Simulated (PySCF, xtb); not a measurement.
C2H7ClSi, SMILES C[SiH](C)Cl.

Harmonic wavenumbers (cm⁻¹) from GFN2-xTB (xtb) at its own minimum, in rising order: 104, 116, 160, 167, 212, 463, 622, 629, 706, 759, 806, 838, 844, 852, 1376, 1378, 1477, 1481, 1481, 1485, 2224, 3030, 3034, 3040, 3042, 3048, 3051.

Task: What does PBE-D3(BJ)/def2-SVP (PySCF) give at its own minimum? (The exact figures need the calculation; the answer reports its results.)

Result: 154, 165, 184, 187, 233, 496, 600, 650, 679, 703, 758, 832, 870, 877, 1215, 1220, 1372, 1376, 1380, 1390, 2163, 2975, 2976, 3074, 3075, 3087, 3087. Paired by order, the mean absolute difference is 54 cm⁻¹ and the zero-point energies are 52.1 and 51.1 kcal/mol.
